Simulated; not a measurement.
Coulomb parameter of the 6d shell of neutral bohrium in the model configuration [Rn] 5f14 6d6 7s1, as a second difference U = [E(n + 0.25) + E(n - 0.25) - 2 E(n)] / (0.25)^2 with all orbitals relaxed. "Bare": the charge of the atom changes with n. "Screened": the 7s shell takes up the change at fixed total charge, which measures U(6d,6d) + U(7s,7s) - 2 U(6d,7s). Calculated with a radial shooting solver on a logarithmic mesh with Libxc functionals: Dirac Kohn-Sham, PBE, spin-unpolarised, spherical densities, point nucleus; open shells are shared between the two j in proportion to 2j + 1. Estimate both.

Answer. U(bare) = 7.215 eV, U(screened by 7s) = 0.236 eV. The step up makes a negative ion, whose loosely bound charge lowers the bare value.

Time and hardware: 5 timed runs behind this needed 0.27 to 0.28 s of wall time each (median 0.27 s), on one thread (processor not recorded).
